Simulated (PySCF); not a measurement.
BClH3N. Atoms are numbered in the order given.

```xyz
6

B      0.5848     0.5254     0.0000
H      1.7693     0.6482     0.0000
Cl    -0.1025    -1.1033     0.0000
N     -0.2552     1.6237     0.0000
H      0.0953     2.5657     0.0000
H     -1.2588     1.5490     0.0000
```
Charge 0, spin multiplicity 1.

Geometry optimised at PBE0-D3(BJ)/def2-TZVP. One conformer was computed; it need not be the lowest.

Method: ωB97X/def2-TZVPD run with PySCF.

Mulliken values depend strongly on the basis, most of all with diffuse functions as here. ESP charges are fitted to the potential on shells at 1.4 to 2.0 van der Waals radii. Atomic charges (e):

```csv
atom,IAO,meta-Löwdin,Mulliken,ESP fit
B1,0.13,0.08,0.30,0.33
H2,0.00,0.00,-0.06,-0.06
Cl3,-0.14,-0.14,-0.28,-0.19
N4,-0.57,-0.45,-0.34,-0.85
H5,0.29,0.25,0.19,0.39
H6,0.28,0.25,0.20,0.38
```
